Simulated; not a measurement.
The numbers below are computed, except where a source is named.
All-electron atom: Cm42+ in [Kr] 4d9 4f9 (not the ground configuration).

Level of theory: scalar-relativistic Kohn-Sham, r2SCAN, spin-unpolarised, spherical densities, finite nucleus; meta-GGA in the generalised Kohn-Sham scheme; Fermi nuclear charge, rms radius 5.8153 fm (a radial shooting solver on a logarithmic mesh with Libxc functionals).

Energy parts (Ry):
total: -60317.2433
kinetic: 72550.8337
electron-nucleus: -147130.7364
Hartree: 15144.9353
exchange-correlation: -882.2760

Orbitals (lengths in bohr, moments of r in powers of bohr; <r^-3> diverges for s and p1/2):
orbital  occ.  eigenvalue (Ry)  <1/r>  <r^-3>      <r^2>
1s          2        -9594.309  132.6       -  0.0002317
2s          2        -1926.552  31.32       -   0.003437
2p          6        -1598.775  25.53   57130   0.003146
3s          2        -583.4469  11.55       -    0.02186
3p          6        -492.8125  9.939   14260    0.02377
3d         10        -419.5978  9.162    1519    0.01982
4s          2        -234.0131  5.211       -    0.09483
4p          6        -203.0616  4.594    4190     0.1089
4d          9        -174.3394  4.210   426.9     0.1131
4f          9        -146.1483  3.924   102.9    0.09970

The highest occupied level is 4f at -1988.4 eV. The density falls to 0.001 e/bohr^3 at r = 0.95 bohr. The electron density at the nucleus is 9.63e+06 e/bohr^3 (large components only). Summed over all electrons, <r^2> = 3.169 bohr^2, which gives a Langevin (diamagnetic) susceptibility term of -2.51 x 10^-6 cm^3/mol.

The calculation behind this took 0.1 s on one thread (processor not recorded).
